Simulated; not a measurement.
Species: S3+. Configuration: [He] 2s2 2p5.75 3s2 3p1 3d0.25 (fractional occupations, a model configuration).

All-electron calculation, non-relativistic Kohn-Sham, TASK exchange with Perdew-Wang LDA correlation, spin-polarised, spherical densities, point nucleus; open shells are filled with parallel spins first; meta-GGA in the generalised Kohn-Sham scheme. Program: a radial shooting solver on a logarithmic mesh with Libxc functionals.

Energy parts (hartree):
| part | energy |
|---|---|
| total | -393.72318 |
| kinetic | 392.98457 |
| electron-nucleus | -915.27082 |
| Hartree | 152.48946 |
| exchange-correlation | -23.92639 |

Orbitals (lengths in bohr, moments of r in powers of bohr; <r^-3> diverges for s and p1/2; r(90%) holds 90 % of the orbital's charge):
[
 {"orbital": "1s up", "occ.": "1", "eigenvalue (hartree)": "-90.64827", "<r>": "0.09752", "<r^4>": "0.0004236", "r(90%)": "0.174", "<r^-3>": "-"},
 {"orbital": "1s down", "occ.": "1", "eigenvalue (hartree)": "-90.61159", "<r>": "0.09747", "<r^4>": "0.0004228", "r(90%)": "0.174", "<r^-3>": "-"},
 {"orbital": "2s up", "occ.": "1", "eigenvalue (hartree)": "-9.75292", "<r>": "0.4761", "<r^4>": "0.1317", "r(90%)": "0.744", "<r^-3>": "-"},
 {"orbital": "2s down", "occ.": "1", "eigenvalue (hartree)": "-9.70702", "<r>": "0.4762", "<r^4>": "0.1310", "r(90%)": "0.744", "<r^-3>": "-"},
 {"orbital": "2p up", "occ.": "3", "eigenvalue (hartree)": "-7.73274", "<r>": "0.4360", "<r^4>": "0.1207", "r(90%)": "0.723", "<r^-3>": "82.55"},
 {"orbital": "2p down", "occ.": "2.75", "eigenvalue (hartree)": "-7.66699", "<r>": "0.4364", "<r^4>": "0.1202", "r(90%)": "0.723", "<r^-3>": "82.16"},
 {"orbital": "3s up", "occ.": "1", "eigenvalue (hartree)": "-2.05508", "<r>": "1.520", "<r^4>": "10.59", "r(90%)": "2.24", "<r^-3>": "-"},
 {"orbital": "3s down", "occ.": "1", "eigenvalue (hartree)": "-1.93099", "<r>": "1.534", "<r^4>": "11.11", "r(90%)": "2.26", "<r^-3>": "-"},
 {"orbital": "3p up", "occ.": "1", "eigenvalue (hartree)": "-1.57522", "<r>": "1.627", "<r^4>": "14.69", "r(90%)": "2.43", "<r^-3>": "8.719"},
 {"orbital": "3d up", "occ.": "0.25", "eigenvalue (hartree)": "-0.87446", "<r>": "1.875", "<r^4>": "31.75", "r(90%)": "2.93", "<r^-3>": "0.6058"}
]

The highest occupied level is 3d up at -23.795 eV. The spin density at the nucleus is -0.2877 e/bohr^3 (1s -0.9409, 2s 0.3773, 3s 0.2759), a Fermi contact field of -15.1 T. Summed over all electrons, <r^2> = 11.32 bohr^2, which gives a Langevin (diamagnetic) susceptibility term of -8.97 x 10^-6 cm^3/mol. Spin moment in Bohr magnetons: 1.5. The density falls to 0.001 e/bohr^3 at r = 3.15 bohr.

Empty levels of this run are not shown, since the potential may be unsettled where no density lies.

The run behind this took 0.1 s of wall time on one thread (processor not recorded).
